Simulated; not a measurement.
C18⁻ (started as a model of: cyclo[18]carbon). The state is a doublet with charge -1. Geometry PBE-D4/def2-SVP.

```xyz
18

C    -1.3284    0.7805    3.3943
C    -0.1626    0.3638    3.7653
C     1.0358   -0.1161    3.5079
C     2.1013   -0.5689    2.9509
C     2.9369   -0.9644    2.0110
C     3.3636   -1.2230    0.8258
C     3.5292   -1.3901   -0.4679
C     3.0752   -1.3127   -1.6786
C     2.4340   -1.1575   -2.8049
C     1.3287   -0.7803   -3.3945
C     0.1628   -0.3637   -3.7651
C    -1.0357    0.1159   -3.5078
C    -2.1011    0.5690   -2.9505
C    -2.9369    0.9645   -2.0110
C    -3.3637    1.2232   -0.8258
C    -3.5298    1.3905    0.4678
C    -3.0753    1.3127    1.6784
C    -2.4340    1.1565    2.8044
```

Question: Estimate the α-spin orbital energies around the gap (eV) with PBE-D4/def2-SVP, PBE0-D4/def2-SVP.

Answer: 
| orbital | PBE-D4/def2-SVP | PBE0-D4/def2-SVP |
| --- | --- | --- |
| HOMO−5 | -4.19 | -5.43 |
| HOMO−4 | -2.52 | -3.60 |
| HOMO−3 | -2.48 | -3.28 |
| HOMO−2 | -2.37 | -3.24 |
| HOMO−1 | -2.31 | -3.09 |
| HOMO | -0.68 | -1.54 |
| LUMO | -0.30 | -0.01 |
| LUMO+1 | -0.07 | 0.30 |
| LUMO+2 | 0.18 | 0.73 |
| LUMO+3 | 1.90 | 2.58 |
| LUMO+4 | 1.93 | 2.63 |
| LUMO+5 | 2.40 | 3.25 |
| β HOMO | -2.21 | -2.89 |
| β LUMO | -0.36 | -0.01 |

Wall time of the runs with 18 atoms in the input: PBE-D4/def2-SVP single point, 8 s; PBE0-D4/def2-SVP single point, 17 s. They ran on 4 threads of Arm Neoverse V2. Launch command: `dft run in.yaml --threads 4 --pin off --events-out ev --progress --plain --max-ram 6963MiB`. This isn't a like-for-like benchmark. The hosts were shared, and the program was a development build.
